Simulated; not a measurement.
Values are calculated unless marked as measured or tabulated.
All-electron atom: the mendelevium ion Md4+ in [Xe] 4f14 5d10 5f11 6s1.75 6p6 6d0.25 (fractional occupations, a model configuration). Code: a radial shooting solver on a logarithmic mesh with Libxc functionals. Model: Dirac Kohn-Sham, exchange-only B88, spin-unpolarised, spherical densities, point nucleus; open shells fill j = l - 1/2 first.

X-ray form factor f0, the Fourier transform of the density (f0(0) = 97):

sin(theta)/lambda (1/angstrom)  f0 (electrons)
0.05                                    96.185
0.1                                     93.862
0.15                                    90.353
0.2                                     86.082
0.25                                    81.462
0.3                                     76.826
0.4                                     68.287
0.5                                     61.153
0.6                                     55.305
0.8                                     46.326
1                                       39.710
1.25                                    33.436
1.5                                     28.420
2                                       20.779

Time and hardware: the run behind this took 0.27 s of wall time on one thread (processor not recorded).
